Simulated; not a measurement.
Coupled-cluster diagnostics for nido-2,3-C2B4H8 (Et for H, site b on B) (C4H12B4).

Geometry of the singlet (PBE-D4/def2-SVP):

Cartesian coordinates in Å:
```
C 0.152 -2.511 -0.036
B -0.408 -1.511 -1.059
B 0.843 -0.399 1.134
B -0.044 0.102 -0.351
B -0.700 -1.161 0.666
C 0.803 -1.934 1.099
H -0.178 -3.562 0.006
H -1.189 -1.716 -1.957
H 1.109 0.319 2.068
C -0.599 1.538 -0.753
C 0.222 2.721 -0.219
H -1.640 1.604 -0.370
H -0.694 1.608 -1.857
H -0.222 3.697 -0.504
H 0.295 2.700 0.887
H 1.261 2.707 -0.611
H -1.741 -1.191 1.273
H 0.963 -2.550 1.999
H 0.474 -0.600 -1.426
H 1.291 0.138 0.012
```

Correlated methods freeze 8 core orbitals.

(1) Estimate the CCSD(T) correlation energy, the shares of MP2 and (T), T1 and the reference's ⟨S²⟩ for: charge 0, singlet, own geometry in def2-SVP; charge 1, doublet, vertical in def2-SVP; and the rough time on 2 threads of AMD EPYC 7R13 on a shared host and a share (18 GiB) of an NVIDIA H100 80GB HBM3.

Results:

(1) 
```
                          state     basis  correlation (eV)  MP2 share (%)  (T) share (%)     T1  ⟨S²⟩ (pure)  wall time
charge 0, singlet, own geometry  def2-SVP           -29.213           89.2            3.9  0.009  0.00 (0.00)       15 s
    charge 1, doublet, vertical  def2-SVP           -28.392           88.4            3.9  0.015  0.77 (0.75)       15 s
```
Customary marks for T1 are 0.02 (closed shells), 0.045 (open shells) and about 0.05 (3d metals). T1 stays under 0.02 throughout.
